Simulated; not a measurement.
`CB([SiH3])Cl` + `O[SiH3]` → `CB(Cl)O[SiH3]` + SiH₄ at 500 K and 1 bar (cleavage of the B–Si bond).

Computed with an electronic-structure code on PBE0-D4/def2-TZVP structures; ΔE is electronic, products minus reactants. CBS: MP2 limit from def2 TZ/QZ plus the TZ coupled-cluster correction, frozen cores. This one scheme is used for every species. One conformer a species, not always the lowest.

```csv
species,CCSD(T)/CBS energy (Eh),H − E (kJ/mol),S (J/(mol·K))
`CB([SiH3])Cl`,-815.34368,218.3,421.2
`O[SiH3]`,-366.69042,127.5,292.9
`CB(Cl)O[SiH3]`,-890.63314,239.3,433.4
SiH₄,-291.46306,102.4,230.9
```

H − E and S are ideal-gas, rigid-rotor, harmonic terms from PBE0-D4/def2-TZVP, for one conformer and one mirror image of each species. 1 Eh = 2625.50 kJ/mol, R = 8.31446 J/(mol·K).

Problem. By hand: ΔE, ΔH, ΔS and ΔG.

Solution. ΔE = (-890.63314) + (-291.46306) − (-815.34368) − (-366.69042) = -0.06210 Eh = -163.0 kJ/mol. Δ(H − E) = 239.3 + 102.4 − 218.3 − 127.5 = -4.1, so ΔH = -167.1 kJ/mol. ΔS = 433.4 + 230.9 − 421.2 − 292.9 = -49.8 J/(mol·K). ΔG = -167.1 − 500 × (-49.8)/1000 = -142.2 kJ/mol.

Problem. By hand: the equilibrium constant, and the temperature at which ΔG would vanish if ΔH and ΔS stayed fixed.

Solution. log₁₀ K = −ΔG/(RT ln 10) = 14.9. ΔG = 0 at ΔH/ΔS = 3355 K, far beyond where these terms or the molecules hold.

ΔH outweighs TΔS. A doubt of 5 kJ/mol in ΔE shifts log₁₀ K by 0.5 here. Other conformers and mirror images would add mixing entropy, several J/(mol·K) or more a flexible species. Modes under 60 cm⁻¹, often nearly free rotors, make the harmonic entropy too high. These are equilibria of isolated gas molecules and say nothing of rates. Largest T1 diagnostic: 0.012 (customary marks: 0.02 for closed shells, 0.045 for open ones).

Wall times of runs on species here (5 to 11 atoms): PBE0-D4/def2-TZVP relaxation (4 runs), 2 s to 4.2 min each; PBE0-D4/def2-TZVP vibrational analysis (4 runs), 9 s to 7.9 min each. They ran on 2 to 4 threads (processor not recorded). The program was a development build.
